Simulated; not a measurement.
# Ligand exchange: C3H5F3O + GeH2(CH3)F → C2H2F4O + GeH2(CH3)2

Species: C3H5F3O `CCOC(F)(F)F`, singlet; GeH2(CH3)F, singlet; C2H2F4O `FCOC(F)(F)F`, singlet; GeH2(CH3)2, singlet. The partners trade CH3 for F: C–CH3 and Ge–F bonds give way to C–F and Ge–CH3.

Shapes, held fixed at every level: PBE0-D4/def2-TZVP. Flexible molecules stand in one conformer, not always the lowest. Programs: an electronic-structure code. The zero-point and thermal change to 298 K, harmonic and unscaled (PBE0-D4/def2-TZVP), is -2.3 kJ/mol.

```
               level                    kind  ΔH(298 K) (kJ/mol)  less CCSD(T)/def2-TZVPP
         HF/def2-SVP            Hartree–Fock              +112.9                     +6.8
r2SCAN-D4/def2-TZVPP                meta-GGA              +107.5                     +1.4
 B3LYP-D4/def2-TZVPP           global hybrid              +109.5                     +3.4
  wB97M-V/def2-TZVPP  range-separated hybrid              +108.1                     +2.0
   B2PLYP/def2-TZVPP           double hybrid              +112.4                     +6.3
     CCSD/def2-TZVPP   coupled cluster or CI              +107.8                     +1.7
  CCSD(T)/def2-TZVPP   coupled cluster or CI              +106.1                      0.0
```

The highest level, CCSD(T)/def2-TZVPP, gives ΔH(298 K) = +106.1 kJ/mol; the levels span +106.1 to +112.9. The column of differences is taken from that level and isn't an error. No measured value is set beside it here. Relativity is left out for Ge unless named. Correlated rows may include outer-core shells of Ge, which these sets cover unevenly.

Cost: 28 timed runs behind this (inputs of 8 to 12 atoms) took 2.8 s to 5 min of wall time each (median 8.3 s), on 2 to 4 threads of Arm Neoverse V1 (where recorded), plus one NVIDIA H100 GPU for 8 of the runs. Some hosts and some GPUs were shared, and the program was a development build.
